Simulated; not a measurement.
Co, configuration [Ne] 3s2 3p5.5 3d7 4s2 4p0.5 (fractional occupations, a model configuration).

All-electron calculation, Dirac Kohn-Sham, PBE, spin-unpolarised, spherical densities, finite nucleus; open shells fill j = l - 1/2 first; Fermi nuclear charge, rms radius 3.7875 fm. Program: a radial shooting solver on a logarithmic mesh with Libxc functionals.

Energy parts (hartree):
part                       energy
total                 -1391.97993
kinetic                1412.92647
electron-nucleus      -3334.05980
Hartree                 588.26342
exchange-correlation    -59.11002

Orbitals (lengths in bohr, moments of r in powers of bohr; r(max) is where P^2 peaks):
| orbital | occ. | eigenvalue (hartree) | <r^4> | <r^2> | r(max) | <1/r> |
|---|---|---|---|---|---|---|
| 1s1/2 | 2 | -279.2120 | 0.00004637 | 0.004246 | 0.03678 | 27.03 |
| 2s1/2 | 2 | -33.21578 | 0.01033 | 0.07695 | 0.2131 | 5.840 |
| 2p1/2 | 2 | -28.84414 | 0.007589 | 0.06104 | 0.1702 | 5.789 |
| 2p3/2 | 4 | -28.29890 | 0.007953 | 0.06263 | 0.1728 | 5.677 |
| 3s1/2 | 2 | -3.92255 | 0.7629 | 0.6857 | 0.6678 | 1.844 |
| 3p1/2 | 2 | -2.61441 | 1.023 | 0.7631 | 0.6720 | 1.717 |
| 3p3/2 | 3.5 | -2.54550 | 1.073 | 0.7812 | 0.6794 | 1.691 |
| 3d3/2 | 4 | -0.44371 | 5.047 | 1.350 | 0.6602 | 1.331 |
| 3d5/2 | 3 | -0.43620 | 5.185 | 1.367 | 0.6628 | 1.323 |
| 4s1/2 | 2 | -0.24572 | 132.5 | 8.752 | 2.232 | 0.4764 |
| 4p1/2 | 0.5 | -0.07416 | 700.7 | 18.78 | 2.956 | 0.3321 |
| 4p3/2 | 0 | -0.07184 | 742.6 | 19.33 | 2.996 | 0.3271 |

The highest occupied level is 4p1/2 at -2.018 eV. The density falls to 0.001 e/bohr^3 at r = 4.51 bohr. Summed over all electrons, <r^2> = 42.56 bohr^2, which gives a Langevin (diamagnetic) susceptibility term of -33.7 x 10^-6 cm^3/mol.

Time and hardware: the run behind this took 0.18 s on one thread (processor not recorded).
